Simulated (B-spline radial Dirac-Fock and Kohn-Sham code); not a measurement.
## The M5-N45N45 Auger spectrum of Fr⁶⁺

System: francium as Fr⁶⁺, 1s2 2s2 2p6 3s2 3p6 3d10 4s2 4p6 4d10 4f14 5s2 5p6 5d10 6s2 6p1.

Input of the calculation (task.json; shells as n, l, electrons):

```json
{"items": [{
  "Z": 87,
  "q": 6,
  "cfg": [[1, 0, 2], [2, 0, 2], [2, 1, 6], [3, 0, 2], [3, 1, 6], [3, 2, 10], [4, 0, 2], [4, 1, 6], [4, 2, 10], [4, 3, 14], [5, 0, 2], [5, 1, 6], [5, 2, 10], [6, 0, 2], [6, 1, 1]],
  "A": 223,
  "rrms": 5.6951,
  "do": ["binding", "quiet", "double"]
}]}
```

Launch: `python xray_run.py task.json out`

Model: ΔSCF Dirac-Fock with Breit, self-energy and vacuum polarisation, finite nucleus, configuration average. Program: a radial finite-basis atomic code. The two-hole levels come from diagonalising the Coulomb interaction among the jj configurations; intensities are independent-particle Coulomb rates. Kinetic energies are from the vacuum level. Correlation energy is missing from these numbers. Open outer shells are spectators and are not coupled to the holes.

| kinetic energy (eV) | J | leading jj holes (weight) | leading LS term (weight) | intensity (%) |
| --- | --- | --- | --- | --- |
| 1663.1 | 0 | N4N4 (0.99) | ¹S0 (0.52) | 0.3 |
| 1674.1 | 2 | N4N4 (0.99) | ³F2 (0.60) | 0.6 |
| 1700.8 | 4 | N4N5 (0.99) | ¹G4 (0.87) | 21.6 |
| 1701.6 | 1 | N4N5 (1.00) | ³P1 (1.00) | 6.3 |
| 1703.5 | 2 | N4N5 (0.99) | ³P2 (0.51) | 9.8 |
| 1707.8 | 3 | N4N5 (1.00) | ³F3 (1.00) | 10.3 |
| 1725.3 | 0 | N5N5 (0.99) | ³P0 (0.52) | 5.5 |
| 1734.1 | 2 | N5N5 (1.00) | ¹D2 (0.49) | 19.0 |
| 1738.0 | 4 | N5N5 (0.99) | ³F4 (0.87) | 26.6 |

The strongest line, by its leading LS label ³F4, lies at 1738.0 eV. The mean weight of the leading component is 0.99 in jj and 0.71 in LS coupling, so jj labels describe these levels better.

Run: 58 s of CPU time on 1 thread of Neoverse-V1 (shared host), peak memory 0.60 GiB.
